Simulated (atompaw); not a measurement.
# Building the PAW (atompaw) potential for bromine (Br) (LDA (PW92), scalar-relativistic).

Input for atompaw 4.2.0.5:

```
Br 35
LDA-PW scalarrelativistic loggrid 1500 logderivrange -8 5 326
4 4 3 0 0 0
4 1 4
0 0 0
c
c
c
v
c
c
v
v
2
1.60 1.25 1.40 1.15
y
-0.5
n
y
1.2
n
y
-1.15
n
bloechl besselshape
bessel
PWSCFOUT
UPFDX 0.0125d0 UPFXMIN -7.d0 UPFZMESH 35.d0
END
```

Command:

```bash
atompaw < Br.input > Br.log
```

Output (summary file):

```
Completed calculations for Br (AE)

 Exchange-correlation type: LDA, Perdew-Wang correlation

 Radial integration grid is logarithmic
 r0 =   2.4221331E-04 h =   8.4774659E-03   n =      1500 rmax =   8.0000000E+01

 Scalar relativistic calculation

 AEatom converged in  32 iterations
   nz     =  35.00
   delta  =       5.959379650906E-16

 All Electron Orbital energies:
  n  l      occupancy      energy
  1  0      2.0000000E+00 -9.7806900E+02
  2  0      2.0000000E+00 -1.2802190E+02
  3  0      2.0000000E+00 -1.8258289E+01
  4  0      2.0000000E+00 -2.2484492E+00
  2  1      6.0000000E+00 -1.1312528E+02
  3  1      6.0000000E+00 -1.3555152E+01
  4  1      4.0000000E+00 -1.2959463E+00
  3  2      1.0000000E+01 -5.7476054E+00

 Total energy
   Total                    :    -5205.29741208055202

 ---
 Completed calculations for Br (SC)

 Exchange-correlation type: LDA, Perdew-Wang correlation

 Radial integration grid is logarithmic
 r0 =   2.4221331E-04 h =   8.4774659E-03   n =      1500 rmax =   8.0000000E+01

 Scalar relativistic calculation

 SCatom converged in   2 iterations
   nz     =  35.00
   delta  =       6.598336082882E-18

 Valence Electron Orbital energies:
  n  l      occupancy      energy
   4  0      2.0000000E+00 -2.2484492E+00
   4  1      4.0000000E+00 -1.2959463E+00
   3  2      1.0000000E+01 -5.7476054E+00

 Total energy
   Total                    :    -5205.29741207990355
   Valence                  :     -443.32793646891798

 PAW parameters:
       lmax =            2
         rc =    1.6060328437860341
        irc =         1039
   rc_shape =    1.2559327462541674
    rc_vloc =    1.4022887205950398
    rc_core =    1.1538299485541457
   Vloc: truncated form - Vps(r)=A.sin(qr)/r for r<rc
   Projector type: Bloechl + Gram-Schmidt ortho.
   Bessel compensation charge shape zeroed at   1.2559E+00

 Number of basis functions     6
 No.   n  nodes  l      Energy         Cp coeff         Occ
  1    4    3    0   -0.2248449E+01 -0.1325341E+02  0.2000000E+01
  2  999    4    0   -0.5000000E+00  0.1346824E+02  0.0000000E+00
  3    4    2    1   -0.1295946E+01 -0.1164885E+02  0.4000000E+01
  4  999    3    1    0.1200000E+01  0.2971993E+02  0.0000000E+00
  5    3    0    2   -0.5747605E+01  0.3527517E+02  0.1000000E+02
  6  999    1    2   -0.1150000E+01  0.4715906E+02  0.0000000E+00

 Eigenvalues of overlap operator (in the basis of projectors):
    1        2.57116239E-03
    2        3.14447195E-02
    3        1.76019597E+00
    4        4.14825944E+00
    5        5.52374064E+00
    6        1.93614681E+01

 Orbital leakage outside PAW augmentation regions
   orb  is_core?  %out_of_sphere
   1 0    T           0.00
   2 0    T           0.00
   3 0    T           0.03
   4 0    F          46.84
   2 1    T           0.00
   3 1    T           0.09
   4 1    F          64.91
   3 2    F           0.67

 Summary of PAW energies
   Total valence energy     :   -443.32798358688626
   Smooth energy            :    108.79366205382111
   One center               :   -552.12164564070736
   Smooth kinetic           :     42.12638021913794
   Vloc energy              :     14.61912272574747
   Smooth exch-corr         :    -11.33215004793229
   One-center xc            :   -165.48459469458032
```

Note: ghost state, extra bound levels that the all-electron valence spectrum of the same l lacks: s at -29.4 eV. A true bound ghost makes a file unfit for plane-wave use.

The run took about 5 s on one core of a shared server CPU.
